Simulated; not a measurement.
Calculated with an electronic-structure code (gas phase, PBE0-D4/def2-TZVP geometries, no zero-point term in ΔE). CCSD(T)/CBS is the MP2 limit (def2-TZVPP, def2-QZVPP) plus CCSD(T) − MP2 in def2-TZVPP, frozen cores. DFT in def2-TZVPP. B3LYP here is the variant with VWN-RPA as its local correlation; programs differ in this. Elements past krypton have def2 core potentials. For Sn outer-core shells are correlated without core-valence functions, which leaves a few kJ/mol of doubt a bond. One conformer a species, not always the lowest.

Consider the formal exchange of groups at the Sn–F bond: `[F][SnH]([F])[F]` + `CCOC(F)(F)F` → `[F][SnH]([F])[O]C(F)(F)F` + `CCF`.

`[F][SnH]([F])[F]`:

Z-matrix (Å, degrees):
```
Sn
F 1 1.891
F 1 1.891 2 105.0
F 1 1.891 2 105.0 3 110.4
H 1 1.682 2 113.7 3 -124.8
```

`CCOC(F)(F)F`:

```xyz
12

C    -1.649   -0.577    0.455
C    -0.189   -0.574    0.096
O     0.194    0.793   -0.127
C     1.471    0.998   -0.449
F     2.321    0.580    0.502
F     1.831    0.369   -1.580
F     1.656    2.297   -0.625
H    -1.980   -1.602    0.632
H    -2.249   -0.155   -0.353
H    -1.827    0.005    1.361
H    -0.001   -1.147   -0.816
H     0.422   -0.986    0.903
```

`[F][SnH]([F])[O]C(F)(F)F`:

Z-matrix (Å, degrees):
```
Sn
F 1 1.890
O 1 1.962 2 107.5
F 1 1.890 2 105.5 3 114.5
H 1 1.680 2 113.8 3 -120.2
C 3 1.330 1 124.4 2 56.6
F 6 1.332 3 111.2 1 119.9
F 6 1.331 3 111.2 1 -120.1
F 6 1.350 3 111.8 1 -0.1
```

`CCF`:

Z-matrix (Å, degrees):
```
C
C 1 1.504
H 1 1.092 2 110.8
H 1 1.093 2 109.9 3 119.7
H 1 1.091 2 110.8 3 -120.6
F 2 1.386 1 110.1 3 60.3
H 2 1.094 1 111.6 3 179.4
H 2 1.094 1 111.6 3 -58.8
```

```csv
level,ΔE (eV)
B3LYP-D4,0.31
ωB97X-V,0.33
r2SCAN,0.34
PBE0,0.34
B3LYP,0.33
HF/def2-QZVPP,0.31
MP2/CBS(def2),0.37
CCSD/CBS(def2),0.33
```

(1) What does CCSD(T)/CBS give? (Estimate.)

Largest T1 diagnostic among the species: 0.015.

Results:

(1) The calculation gave: +0.34 eV. The listed levels differ from it by -0.03, -0.01, 0.00, 0.00, -0.01, -0.03, 0.03, -0.01 eV.

CCSD(T)/CBS has its own doubt, a few kJ/mol and more with outer-core shells, so smaller differences from it don't rank the levels.

Wall-clock times of runs on species here (5 to 12 atoms): PBE0-D4/def2-TZVPP single point (4 runs), 1.5 to 4.6 s each on 2 threads, plus one NVIDIA H100 GPU for 2 of the runs; wB97X-V/def2-TZVPP single point (4 runs), 3.1 to 6.5 s each on 2 threads, plus one NVIDIA H100 GPU for 2 of the runs; PBE0-D4/def2-TZVP relaxation (4 runs), 8.5 to 89 s each on 2 threads, plus one NVIDIA H100 GPU for 2 of the runs; PBE0-D4/def2-TZVP vibrational analysis (3 runs), 30 s to 1.7 min each on 2 threads, plus one NVIDIA H100 GPU for one of the runs. The processor was AMD EPYC 7R13 (where recorded). Some hosts and some GPUs were shared, so the times are rough. The program was a development build.
